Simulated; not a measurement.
The numbers below are computed, except where a source is named.
All-electron atom: the californium ion Cf86+ in [Ne] 3s2.

Level of theory: scalar-relativistic Kohn-Sham, PBEsol, spin-polarised, spherical densities, finite nucleus; Fermi nuclear charge, rms radius 5.84 fm (estimated from 0.836 A^(1/3) + 0.57 fm) (a radial shooting solver on a logarithmic mesh with Libxc functionals).

Energy parts (hartree):
total: -22028.6263
kinetic: 28457.6401
electron-nucleus: -51643.2188
Hartree: 1363.7413
exchange-correlation: -206.7889

Orbitals (lengths in bohr, moments of r in powers of bohr; <r^-3> diverges for s and p1/2; r(max) is where P^2 peaks):
| orbital | occ. | eigenvalue (hartree) | <r^-3> | r(max) |
|---|---|---|---|---|
| 1s | 2 | -5308.309 | - | 0.007212 |
| 2s | 2 | -1268.866 | - | 0.04346 |
| 2p | 6 | -1089.987 | 64260 | 0.03772 |
| 3s | 2 | -516.7187 | - | 0.1188 |

The highest occupied level is 3s at -14060.6 eV. For comparison, the ionisation energy in NIST's Atomic Spectra Database is 14080 eV (theoretical). In exact Kohn-Sham theory the highest level is minus the ionisation energy, but local and semilocal functionals leave it too shallow, through self-interaction and a potential that decays too fast; potentials with the right tail come closer. The density falls to 0.001 e/bohr^3 at r = 0.38 bohr. Summed over all electrons, <r^2> = 0.06002 bohr^2, which gives a Langevin (diamagnetic) susceptibility term of -0.0475 x 10^-6 cm^3/mol.

Beside tabulated values, note that scalar-relativistic runs lack spin-orbit coupling.

Cost: the run behind this took 0.09 s on one thread (processor not recorded).
